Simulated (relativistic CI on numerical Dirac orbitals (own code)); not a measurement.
**Level scheme of Rg LXIX**

Computed by Dirac-Coulomb-Breit CI, orbitals from a KLI potential per configuration, QED by a radiative potential, unscaled Slater integrals (own radial code, finite nucleus).

CI space (outside the closed core [Ar] 3d10): 4s2 4p6 4d7, 4s2 4p6 4d6 4f, 4s2 4p5 4d8, 4s2 4p5 4d7 4f, 4s 4p6 4d8, 4s 4p6 4d7 4f, 4s2 4p6 4d6 5s, 4s2 4p6 4d5 4f 5s, 4s2 4p6 4d6 5p, 4s2 4p5 4d7 5s, 4s2 4p6 4d6 5f, 4s2 4p6 4d5 5s 5p, 4p6 4d8 4f, 4s2 4p6 4d6 6s, 4s 4p6 4d7 5s, 4p6 4d9, 4p5 4d10, 4p5 4d9 4f, 4s2 4p6 4d5 5s2, 4s2 4p6 4d4 4f 5s2, 4s2 4p5 4d5 4f 5s2, 4s 4p6 4d5 4f 5s2, 4p6 4d8 5s, 4p5 4d9 5s, 4p5 4d8 4f 5s, 4p6 4d7 5s2, 4p6 4d6 4f 5s2, 4p5 4d8 5s2, 4p5 4d7 4f 5s2. Double excitations out of closed p, d and f shells are left out; levels of such configurations are missing from the list, as are those of other unlisted configurations, and high levels can miss mixing partners.

The lowest level is 4s2 4p6 4d7 4F_9/2, with 51 % of that term; Hund's rules for 4s2 4p6 4d7 give 4F with J = 9/2, in agreement.

```csv
No.,Configuration,Term,J,E (Ry),%,Next component (%),Landé g
1,4s2 4p6 4d7,4F,9/2,0.0000,51,41 2G,1.198
2,4s2 4p6 4d7,2P,3/2,0.7025,49,30 2D,1.197
3,4s2 4p6 4d7,2D,5/2,1.1893,53,21 4P,1.198
4,4s2 4p6 4d7,4F,7/2,10.6364,80,18 2G,1.162
5,4s2 4p6 4d7,4F,9/2,10.9629,41,38 2H,1.114
6,4s2 4p6 4d7,4P,3/2,11.1900,38,33 2D,1.054
7,4s2 4p6 4d7,4P,5/2,11.3036,55,22 2D,1.365
8,4s2 4p6 4d7,2P,1/2,11.3631,52,48 4P,1.618
9,4s2 4p6 4d7,2H,11/2,11.4118,100,,1.078
10,4s2 4p6 4d7,2F,7/2,11.8458,63,34 2G,1.047
11,4s2 4p6 4d7,2F,5/2,11.9979,54,36 2D,1.025
12,4s2 4p6 4d7,2D,3/2,13.0906,88,7 2P,0.813
13,4s2 4p6 4d7,4F,5/2,21.6497,70,26 2D,1.073
14,4s2 4p6 4d7,4P,3/2,21.8838,37,36 4F,1.132
15,4s2 4p6 4d7,2H,9/2,22.1286,54,38 2G,1.004
16,4s2 4p6 4d7,4P,1/2,22.2005,52,48 2P,1.695
17,4s2 4p6 4d7,2G,7/2,22.2473,48,35 2F,1.023
18,4s2 4p6 4d7,2D,5/2,23.6056,63,23 2F,1.164
19,4s2 4p6 4d6 4f,4G°,9/2,27.1382,22,20 2H°,1.074
20,4s2 4p6 4d6 4f,4F°,7/2,27.5201,21,17 2G°,1.131
21,4s2 4p6 4d6 4f,4H°,11/2,27.5219,21,19 2H°,1.098
22,4s2 4p6 4d6 4f,4D°,5/2,27.7158,19,18 4F°,1.199
23,4s2 4p6 4d6 4f,4D°,3/2,27.7738,25,21 2D°,1.082
24,4s2 4p6 4d6 4f,4D°,1/2,27.7974,55,30 2P°,0.364
25,4s2 4p6 4d6 4f,2I°,13/2,27.9923,25,18 2K°,1.070
26,4s2 4p6 4d6 4f,2F°,5/2,28.0069,25,22 4F°,1.014
27,4s2 4p6 4d6 4f,4P°,3/2,28.1761,18,16 4D°,1.329
28,4s2 4p6 4d6 4f,2H°,9/2,28.2682,24,23 2G°,1.034
29,4s2 4p6 4d6 4f,2G°,7/2,28.5099,22,17 2F°,1.038
30,4s2 4p6 4d6 4f,2F°,5/2,29.5199,34,26 4G°,0.889
31,4s2 4p6 4d6 4f,4H°,13/2,30.9490,40,25 2I°,1.166
32,4s2 4p6 4d6 4f,2F°,7/2,31.0814,30,20 4F°,1.176
33,4s2 4p6 4d6 4f,4I°,15/2,31.2136,44,23 6H°,1.171
34,4s2 4p6 4d6 4f,4F°,9/2,31.4847,26,24 2G°,1.180
35,4s2 4p6 4d6 4f,4G°,11/2,31.5942,39,25 2H°,1.172
36,4s2 4p6 4d6 4f,2D°,3/2,31.6742,31,22 2P°,1.117
37,4s2 4p6 4d6 4f,2P°,1/2,31.7641,32,24 4P°,1.279
38,4s2 4p6 4d6 4f,4F°,9/2,31.8549,30,29 2G°,1.167
39,4s2 4p6 4d6 4f,2D°,5/2,32.4452,20,20 2F°,1.143
40,4s2 4p6 4d6 4f,4G°,11/2,32.6363,25,21 2H°,1.143
41,4s2 4p6 4d7,2D,3/2,33.0750,48,30 4F,0.807
42,4s2 4p6 4d6 4f,2D°,3/2,33.1150,25,20 4D°,1.191
43,4s2 4p6 4d6 4f,2F°,5/2,33.2016,22,21 2D°,1.133
44,4s2 4p6 4d6 4f,2F°,7/2,33.2459,32,19 4D°,1.146
45,4s2 4p6 4d6 4f,2F°,7/2,33.3451,22,17 4F°,1.138
```

Energies count from the lowest computed level; ° marks odd parity.

The mean weight of the leading LS term, summed over parents, in these 45 levels is 41 %, and that of the leading jj configuration (from the same eigenvectors) 97 %, so jj coupling describes them better and the LS labels are nominal.

At this charge energies of transitions that change n are usually good to better than 1 %, and those within a shell (Δn = 0) to a few per cent.

LS names give the leading component of a level, which can be under half, so a name can repeat, a term be missing and a line seem to break the LS rules.

The calculation behind this took 17 s (wall time) on one thread of Intel Xeon Platinum 8259CL (Skylake/Cascade Lake). The host was shared with other jobs.
